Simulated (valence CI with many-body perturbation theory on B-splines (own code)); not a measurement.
Hyperfine factors and g values of Bk XXVII

Level of theory: relativistic CI+MBPT: three valence electrons over a frozen Dirac-Fock core [Xe] 4f14, a basis of 7 s, 7 p, 8 d, 6 f, 4 g, 1 h functions for each j, with the one-electron correlation potential Σ1, the two-electron term Σ2, the three-electron term Σ3, Breit, model QED; selected CI, second order for the rest, scaled by the run's own slope (own B-spline code, finite nucleus).

No measured spectrum was set against this ion. As an estimate, large intervals hold to a few tenths of a per cent, small ones and those within an open d or f shell to about a per cent. Excitations out of the core, of the other parity, are not computed and may begin above about 91.2 eV (a cautious bound); beyond it only levels of the ground parity were kept, without lifetimes.

A/g_I is the dipole constant over the nuclear g factor μ/I (μ in nuclear magnetons, uniformly magnetised nucleus), B/Q the quadrupole constant per barn. Both hold the static response of the core; the bare values leave it out. Large factors of s and p1/2 electrons are usually good to 5 to 10 %; those of open d and f shells near neutrality can be off by tens of per cent, and small factors of p3/2, d and f electrons come from cancelling terms and can be off by a factor of two or in sign, in half-filled shells by more. B is blank for J = 1/2, where it vanishes, and for nearly pure S terms. Energies count from the lowest level.

Levels are named by their leading jj configuration (3d3/2^4 stands for four electrons in 3d with j = 3/2), which in mixed levels can hold well under half, so a name can repeat and another be missing. Letters in brackets count levels of one name in rising energy.

```
                    Level  E (cm⁻¹)      g  A/g_I (MHz)  A/g_I bare  B/Q (MHz/b)  B/Q bare
          (5d3/2^3) J=3/2         0  0.717        18400       17100       -12800    -11800
(5d3/2^2 5d5/2) J=5/2 [a]    108160  1.058         9050        9560        -7000     -6530
    (5d3/2^2 5d5/2) J=3/2    119430  1.188         6240        7570        -2270     -2060
    (5d3/2^2 5d5/2) J=7/2    128710  1.048         9900       10500         4640      4040
    (5d3/2^2 5d5/2) J=9/2    129750  1.043        10300       10900        13400     11800
    (5d3/2^2 5d5/2) J=1/2    129920  1.834       -12800       -8290                       
(5d3/2^2 5d5/2) J=5/2 [b]    173250  1.259         4400        6130        20600     18600
(5d3/2 5d5/2^2) J=7/2 [a]    234670  1.122         6830        7600        -1830     -1720
    (5d3/2 5d5/2^2) J=9/2    244340  1.140         7060        8040         3090      2560
(5d3/2 5d5/2^2) J=3/2 [a]    252310  1.122         8100        9090       -12200    -11100
    (5d3/2 5d5/2^2) J=1/2    257900  1.498        -6170       -3870                       
(5d3/2 5d5/2^2) J=5/2 [a]    260470  1.292          913        2380        15200     13800
   (5d3/2 5d5/2^2) J=11/2    263410  1.089         8450        9170        26000     23600
(5d3/2 5d5/2^2) J=5/2 [b]    277370  1.096         8990        9870        -5550     -5040
(5d3/2 5d5/2^2) J=7/2 [b]    279240  1.093         8700        9500         5590      5220
(5d3/2 5d5/2^2) J=3/2 [b]    316340  0.895        15400       15400        16600     15100
          (5d5/2^3) J=9/2    370160  1.165         5490        6460         1860      1730
          (5d5/2^3) J=3/2    395090  1.132         6130        6890         1280      1180
          (5d5/2^3) J=5/2    415680  1.170         5460        6470         1720      1600
       (5d3/2^2 6s) J=3/2   1367000  0.509      -116000     -109000          811       752
       (5d3/2^2 6s) J=5/2   1373600  1.028       150000      142000          576       545
       (5d3/2^2 6s) J=1/2   1412700  2.106       679000      642000
```

Run time: the run behind this took 68 s (wall time) on one thread of Intel Xeon at 2.3 GHz. The host was shared with other jobs, which can slow a run.
